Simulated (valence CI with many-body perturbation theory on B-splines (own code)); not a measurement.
# E1 transitions of Mc XXXIII

Calculated by valence CI with perturbative core correlation (CI+MBPT): five valence electrons over a frozen Dirac-Fock core [Xe] 4f14 5d10, radial functions for each j: 7 s, 7 p, 7 d, 7 f, 4 g, 2 h, with the one-electron correlation potential Σ1 (screened to all orders), the two-electron term Σ2, the three-electron term Σ3, Breit, model QED; selected single and double excitations, second order for the rest, scaled by the run's own slope (own B-spline code, finite nucleus).

No measured spectrum was set against this ion. As an estimate, large intervals hold to a few tenths of a per cent, small ones and those within an open d or f shell to about a per cent. Among the levels kept, up to 990 cm⁻¹ of a level comes from second order outside the variational space, and about a tenth of that is noise between levels of different J, which matters for small intervals. The start configuration was taken from a lighter ion of the sequence.

Lines 201 to 250 of 524 in falling wavelength, among levels below 293580 cm⁻¹, chosen from the strongest by gf and those to the six lowest levels. Wavelengths and rates use the calculated energies. Electric multipoles are in the length gauge, E1 and E2 with the static RPA response of the core. Weak lines are less certain than strong ones. Lines between different terms over intervals too small for the method are left out, as are lines whose strength nearly cancels. Where a level lies close to another of its J and parity, the split of strength between their lines is uncertain. The highest levels of a list are the least certain.

Levels are named by their leading jj configuration (3d3/2^4 stands for four electrons in 3d with j = 3/2), which in mixed levels can hold well under half, so a name can repeat and another be missing. Letters in brackets count levels of one name in rising energy.

```csv
λ vac (Å),Upper,Lower,A (s⁻¹),log gf,Branch %
1056,(5f5/2^2 5f7/2^2 6s) J=15/2 [b],(5f5/2^3 5f7/2^2) J=17/2 [a],5.26e+03,-4.85,5.4
1054,(5f5/2^3 5f7/2^2) J=9/2 [b],(5f5/2^4 6s) J=7/2,6.08e+03,-4.99,38.2
1054,(5f5/2^2 5f7/2^2 6s) J=5/2 [a],(5f5/2^3 5f7/2^2) J=3/2 [a],1.73e+04,-4.76,6.2
1046,(5f5/2^2 5f7/2^2 6s) J=11/2 [d],(5f5/2^3 5f7/2^2) J=13/2 [c],1.76e+04,-4.46,10.6
1043,(5f5/2^3 5f7/2 6s) J=9/2 [e],(5f5/2^4 5f7/2) J=11/2 [b],7.99e+03,-4.88,7.5
1041,(5f5/2^2 5f7/2^2 6s) J=11/2 [c],(5f5/2^3 5f7/2^2) J=9/2 [b],1.04e+04,-4.69,7.3
1040,(5f5/2^2 5f7/2^2 6s) J=11/2 [b],(5f5/2^3 5f7/2^2) J=11/2 [a],8.94e+03,-4.76,5.9
1039,(5f5/2^2 5f7/2^2 6s) J=13/2 [f],(5f5/2^3 5f7/2^2) J=15/2 [c],3.12e+04,-4.15,8.7
1035,(5f5/2^2 5f7/2^3) J=15/2 [c],(5f5/2^3 5f7/2 6s) J=15/2 [a],5.62e+03,-4.84,10.2
1030,(5f5/2^2 5f7/2^2 6s) J=7/2 [f],(5f5/2^3 6s^2) J=9/2,1.25e+04,-4.80,4.5
1027,(5f5/2^2 5f7/2^2 6s) J=11/2 [g],(5f5/2^3 5f7/2^2) J=11/2 [d],1.70e+04,-4.49,2.6
1024,(5f5/2^2 5f7/2^3) J=5/2 [e],(5f5/2^3 5f7/2 6s) J=5/2 [d],3.83e+04,-4.44,28.8
1020,(5f5/2^2 5f7/2^2 6s) J=9/2 [g],(5f5/2^3 5f7/2^2) J=11/2 [d],1.23e+04,-4.72,2.2
1019,(5f5/2^2 5f7/2^3) J=5/2 [e],(5f5/2^3 5f7/2 6s) J=5/2 [c],2.28e+04,-4.67,17.1
1018,(5f5/2^2 5f7/2^2 6s) J=19/2 [a],(5f5/2^3 5f7/2^2) J=17/2 [a],2.01e+04,-4.20,62.2
1013,(5f5/2^2 5f7/2^2 6s) J=13/2 [d],(5f5/2^3 5f7/2^2) J=11/2 [b],1.96e+04,-4.37,4.4
1013,(5f5/2^2 5f7/2^2 6s) J=9/2 [c],(5f5/2^4 5f7/2) J=7/2 [c],1.09e+04,-4.78,8.5
1011,(5f5/2^2 5f7/2^2 6s) J=9/2 [f],(5f5/2^3 5f7/2^2) J=11/2 [c],1.05e+04,-4.79,6.1
1010,(5f5/2^2 5f7/2^2 6s) J=9/2 [f],(5f5/2^3 5f7/2^2) J=9/2 [d],9.57e+03,-4.83,5.6
1009,(5f5/2^2 5f7/2^2 6s) J=13/2 [e],(5f5/2^3 5f7/2^2) J=11/2 [c],1.52e+04,-4.49,4.5
1008,(5f5/2^3 5f7/2 6s) J=5/2 [e],(5f5/2^4 5f7/2) J=3/2 [b],8.69e+04,-4.10,32.6
1006,(5f5/2^3 5f7/2 6s) J=1/2 [b],(5f5/2^4 5f7/2) J=3/2 [b],1.95e+05,-4.23,45.6
1003,(5f5/2^2 5f7/2^2 6s) J=3/2 [d],(5f5/2^3 5f7/2^2) J=3/2 [b],2.91e+04,-4.75,4.0
1001,(5f5/2^4 6s) J=3/2,(5f5/2^5) J=5/2,9.62e+04,-4.24,99.5
1000,(5f5/2^3 5f7/2 6s) J=5/2 [a],(5f5/2^4 5f7/2) J=7/2 [a],3.29e+04,-4.53,70.4
998.9,(5f5/2^3 5f7/2 6s) J=7/2 [d],(5f5/2^4 5f7/2) J=9/2 [b],7.64e+04,-4.04,34.4
998.9,(5f5/2^3 5f7/2 6s) J=9/2 [d],(5f5/2^4 5f7/2) J=7/2 [b],1.47e+04,-4.66,23.8
997.3,(5f5/2^3 5f7/2 6s) J=5/2 [b],(5f5/2^4 5f7/2) J=3/2 [a],1.40e+03,-5.90,2.4
995.4,(5f5/2^3 6s^2) J=9/2,(5f5/2^4 6s) J=9/2,2.53e+04,-4.42,70.1
991.1,(5f5/2^2 5f7/2^3) J=13/2 [c],(5f5/2^3 5f7/2 6s) J=15/2 [a],1.60e+04,-4.48,36.0
988.3,(5f5/2^2 5f7/2^2 6s) J=17/2 [b],(5f5/2^3 5f7/2^2) J=17/2 [a],5.03e+03,-4.88,18.4
987.3,(5f5/2^3 5f7/2 6s) J=13/2 [c],(5f5/2^4 5f7/2) J=11/2 [b],3.65e+04,-4.13,33.9
986.3,(5f5/2^2 5f7/2 6s^2) J=3/2,(5f5/2^3 5f7/2 6s) J=5/2 [c],3.77e+04,-4.66,9.5
982.3,(5f5/2^3 5f7/2 6s) J=3/2 [b],(5f5/2^4 5f7/2) J=1/2,6.43e+04,-4.43,54.8
981.2,(5f5/2^3 5f7/2 6s) J=11/2 [d],(5f5/2^4 5f7/2) J=11/2 [b],3.71e+04,-4.19,58.4
980.6,(5f5/2^3 5f7/2^2) J=3/2 [d],(5f5/2^4 6s) J=5/2,1.72e+05,-4.00,69.7
979.3,(5f5/2^2 5f7/2^3) J=17/2 [c],(5f5/2^3 5f7/2 6s) J=17/2,1.23e+04,-4.50,53.4
977.3,(5f5/2^2 5f7/2 6s^2) J=5/2,(5f5/2^3 5f7/2 6s) J=5/2 [c],2.26e+04,-4.71,5.3
976.6,(5f5/2^3 5f7/2^2) J=7/2 [c],(5f5/2^4 6s) J=9/2,1.62e+04,-4.73,39.0
974.5,(5f5/2^2 5f7/2^2 6s) J=9/2 [g],(5f5/2^3 5f7/2^2) J=7/2 [c],1.02e+04,-4.84,1.8
966.0,(5f5/2^2 5f7/2^3) J=13/2 [e],(5f5/2^3 5f7/2 6s) J=15/2 [b],1.84e+04,-4.44,22.0
964.2,(5f5/2^3 5f7/2 6s) J=5/2 [b],(5f5/2^4 5f7/2) J=5/2 [a],1.30e+04,-4.97,21.9
963.6,(5f5/2^3 5f7/2 6s) J=11/2 [c],(5f5/2^4 5f7/2) J=9/2 [a],5.00e+04,-4.08,43.8
962.9,(5f5/2^2 5f7/2^2 6s) J=11/2 [g],(5f5/2^3 6s^2) J=9/2,2.26e+04,-4.42,3.4
958.6,(5f5/2^3 5f7/2 6s) J=9/2 [b],(5f5/2^4 5f7/2) J=7/2 [a],5.46e+03,-5.12,17.8
957.8,(5f5/2^2 5f7/2^2 6s) J=21/2,(5f5/2^3 5f7/2^2) J=21/2,7.98e+04,-3.62,64.0
954.4,(5f5/2^2 5f7/2^3) J=3/2 [d],(5f5/2^3 5f7/2 6s) J=3/2 [b],3.95e+04,-4.67,13.4
952.6,(5f5/2^2 5f7/2^2 6s) J=11/2 [f],(5f5/2^3 5f7/2^2) J=11/2 [c],3.46e+04,-4.25,9.7
951.5,(5f5/2^2 5f7/2^2 6s) J=11/2 [f],(5f5/2^3 5f7/2^2) J=9/2 [d],1.16e+04,-4.72,3.3
950.9,(5f5/2^2 5f7/2^2 6s) J=11/2 [b],(5f5/2^3 5f7/2^2) J=9/2 [a],1.76e+04,-4.54,11.6
```

Run time: the calculation behind this took 21 min (wall time) on one thread of Intel Xeon at 2.3 GHz. The host was shared, so the time is rough.
